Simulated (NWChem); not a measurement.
System: CH₆AsBO; SMILES CB(O)[AsH2]

```xyz
10

B      0.0939    -1.0446     0.0013
As     0.0709     1.0176     0.1118
H     -0.8889     1.1847    -1.0558
H      1.3105     1.2389    -0.7500
C     -1.2499    -1.8544     0.0151
H     -2.0106    -1.4100     0.6756
H     -1.0921    -2.9062     0.2985
H     -1.6804    -1.8426    -1.0021
O      1.2590    -1.7343    -0.0118
H      2.0461    -1.1827    -0.0612
```
Atoms are numbered in this order, from 1.

All runs: NWChem. Structure relaxed at the PBE0/def2-SVP level. GIAO values for the isolated, static molecule; σ is the absolute isotropic shielding, δ = σ(reference) − σ with the isolated reference molecule computed at the same levels (13C: tetramethylsilane, 1H: tetramethylsilane, 17O: water).

For level LDA (Slater exchange, VWN5)/pcSseg-1:

σ As2 (ppm): 1787.4
δ H3 (ppm): 2.72
δ H4 (ppm): 1.99
δ O9 (ppm): 257.5
δ H10 (ppm): 6.24

Problem. What are these values for level PBE0/pcSseg-1?

Solution. 
| Item | Value |
|---|---|
| σ As2 (ppm) | 1838.8 |
| δ H3 (ppm) | 2.48 |
| δ H4 (ppm) | 1.83 |
| δ O9 (ppm) | 227.6 |
| δ H10 (ppm) | 5.84 |
